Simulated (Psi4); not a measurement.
CS2, triplet, at a GFN2-xTB geometry (a higher spin typed on purpose: for a closed-shell molecule this is an excited state).

The Psi4 input:
```
memory 2 GB

molecule mol {
0 3
S    -1.458793    0.087197    0.139066
C    -0.017193   -0.124188   -0.584844
S     1.465240   -0.040627    0.080250
}

set {
  basis def2-svp
  reference uks
}

energy('hse06')
print_variables()
```

Problem. What does this run give for the total energy, <S^2>, dipole moment, nuclear repulsion energy, number of basis functions?

Solution. 
| Item | Value |
|---|---|
| total energy | -833.8273 Eh |
| <S^2> | 2.006 |
| dipole moment | 0.65 D |
| nuclear repulsion energy | 108.7258 Eh |
| number of basis functions | 50 |

These values belong to the state on which the SCF converged, which isn't shown to be the lowest.
